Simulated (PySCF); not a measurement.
C4H5BF2.
SMILES: `C=C/C=C\B(F)F`

Torsions of this conformer, `[CH2:1]=[CH:2]/[CH:3]=[CH:4]\[B:5]([F:6])[F:7]`: C1–C2–C3–C4 180°, C3–C4–B5–F6 0°.

The closed-shell ground state was solved at several levels (PySCF, density fitting, gas phase, non-relativistic). Geometry: PBE0-D3(BJ)/def2-SVP, one conformer, isolated molecule.

| level | basis functions | HOMO (eV) | LUMO (eV) | gap (eV) | dipole (D) |
| --- | --- | --- | --- | --- | --- |
| PBE0/pcSseg-1 | 144 | -7.38 | -2.04 | 5.34 | 2.50 |
| B3LYP/pcJ-1 | 239 | -7.14 | -2.19 | 4.95 | 2.49 |
| wB97X-D/pcSseg-2 | 322 | -9.10 | -0.30 | 8.80 | 2.44 |

Task: Estimate the row for CAM-B3LYP/def2-SVPD, a basis of 186 functions; the other rows only guide the guess.

Result: HOMO -8.60 eV, LUMO -0.98 eV, gap 7.62 eV, dipole 2.54 D.

Task: Over all these levels, which gives the widest orbital gap and which the narrowest?

Result: wB97X-D/pcSseg-2 (range-separated hybrid) has the widest, 8.80 eV, and B3LYP/pcJ-1 (global hybrid, 20 % exact exchange) the narrowest, 4.95 eV. Functional and basis both differ between the two, so the spread mixes both effects.

Task: How far do the dipole and the HOMO energy spread over the levels?

Result: The dipole runs from 2.44 to 2.54 D (mean 2.49 D) and the HOMO from -9.10 to -7.14 eV.

Wall time of the runs with 12 atoms in the input: PBE0/pcSseg-1 NMR shielding, 9.7 s; B3LYP/pcJ-1 indirect spin-spin coupling, 28 s; wB97X-D/pcSseg-2 NMR shielding, 42 s; TDDFT CAM-B3LYP/def2-SVPD, 44 s. They ran on one thread (processor not recorded). The times give a sense of scale, and aren't a controlled comparison.
